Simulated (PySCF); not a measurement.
HOMO–LUMO gap of the Kohn–Sham levels of molecules with a metal or metalloid centre, at PBE and at PBE0.

Values in eV, from PySCF. Where two bases are given, the first is that of PBE. PBE0 is a level with its own limits.

```tsv
system	basis	PBE	PBE0	PBE − PBE0
Ga(F)(OH)2(OH2) singlet	def2-TZVP	5.48	8.20	-2.71
W(Cl)6 singlet	def2-TZVP	2.17	3.94	-1.77
Mo(F)6 singlet	def2-TZVP	4.61	7.12	-2.51
Ge(OMe)3(OSiH3) singlet	def2-SVP	5.58	8.24	-2.66
Ga(Me)(OSiH3)2 singlet	def2-TZVP	5.24	7.60	-2.36
Zn(I)(NH2) singlet	def2-TZVP	3.95	6.10	-2.15
Ga(Me)2(NHMe) singlet	def2-TZVP	4.35	6.39	-2.04
Al(F)(OH)(NH2) singlet	def2-TZVP	4.92	7.23	-2.31
B(NHMe)3 singlet	def2-SVP	5.33	7.64	-2.31
In(OH)2(OSiH3) singlet	def2-TZVP	3.71	6.08	-2.37
[CH3][Al]([CH3])[Si](C)(C)O singlet	def2-SVP	3.10	5.00	-1.90
Si(OMe)(SMe)3 singlet	def2-SVP	4.96	7.11	-2.15
B(OH)(SH)2 singlet	def2-TZVP	5.06	7.17	-2.11
Ga(OH)2(OSiH3) singlet	def2-TZVP	4.99	7.40	-2.41
B(Cl)2(GeH3) singlet	def2-TZVP	4.05	6.17	-2.12
[Cl][Ge]([Cl])([Cl])[SiH2][GeH3] singlet	def2-TZVP	4.77	6.79	-2.03
Al2(mu-Br)2(OH)4 singlet	def2-TZVP	5.75	8.21	-2.47
Sn(Vi)(OH)2(OEt) singlet	def2-SVP	4.13	6.69	-2.57
In(Cl)(OH)2 singlet	def2-TZVP	3.99	6.58	-2.60
B(Vi)(OH)(NH2) singlet	def2-TZVP	4.91	7.08	-2.17
[CH3][Al]([CH3])/[CH]=C/[SiH2]N singlet	def2-SVP	3.50	5.67	-2.17
Ga(H)2(F) singlet	def2-TZVP	5.12	7.34	-2.22
Ge(All)(OH)3 singlet	def2-TZVP	5.00	7.13	-2.13
Si(Cl)(Vi)3 singlet	def2-SVP	5.00	7.12	-2.12
```

What do these rows say about the size and sign of the difference from PBE0?

The mean difference from PBE0 is -2.26 eV (median -2.20) and the mean absolute one 2.26 eV (median 2.20); PBE lies above in 0 and below in 24 of 24 cases. It is closest for W(Cl)6 singlet (-1.77), [CH3][Al]([CH3])[Si](C)(C)O singlet (-1.90), [Cl][Ge]([Cl])([Cl])[SiH2][GeH3] singlet (-2.03) and furthest off for Ga(F)(OH)2(OH2) singlet (-2.71), Ge(OMe)3(OSiH3) singlet (-2.66), In(Cl)(OH)2 singlet (-2.60).
